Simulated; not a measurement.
Reactions of `O=CC=[CH][AlH2]`.

Program: an electronic-structure code. Geometries: PBE0-D4/def2-TZVP. ΔE: electronic, gas phase. CCSD(T)/CBS is the MP2 limit (def2-TZVPP, def2-QZVPP) plus CCSD(T) − MP2 in def2-TZVPP, frozen cores. This one scheme is used for every species. Double bonds are as drawn, so ΔE can hold a change between cis and trans. DFT in def2-TZVPP. Each species was taken in one conformer, which may not be the lowest.

```csv
reaction,ωB97M-V (kJ/mol),HF/CBS(def2) (kJ/mol),B2PLYP (kJ/mol),r2SCAN-D4 (kJ/mol),CCSD(T)/CBS(def2) (kJ/mol)
`O=C/C=[CH]/[AlH2]` + `OB(O)S` → `O=COB(O)S` + `C=[CH][AlH2]`,-24,-25,-22,-26,-18
`O=C/C=[CH]/[AlH2]` + `NN([SiH3])[SiH3]` → `[AlH2][N]([SiH3])[SiH3]` + `N/C=C/C=O`,-268,-269,-273,-289,-266
`O=C/C=[CH]/[AlH2]` + `OCF` → `O=COCF` + `C=[CH][AlH2]`,-28,-33,-26,-29,-22
`O=C/C=[CH]/[AlH2]` + `[CH3][Al]([OH])[OH]` → `[CH3][Al-]1([OH])[O]C=CC=[O+]1` + `[AlH3]`,-100,-105,-94,-118,-86
`O=C/C=[CH]/[AlH2]` + `CC(O)CO` → `C[CH]([AlH2])CO` + `O=C/C=C\O`,-26,10,-26,-44,-17
```

Largest T1 diagnostic: 0.018, for `O=C/C=C\O`.

Wall times of runs on species here: PBE0-D4/def2-TZVP vibrational analysis (13 runs), 6 s to 3.4 min each. They ran on 2 to 4 threads of various AMD EPYC, Arm Neoverse and Intel Xeon processors (where recorded), plus one NVIDIA H100 GPU for one of the runs. Some shared hosts and GPUs; development build.
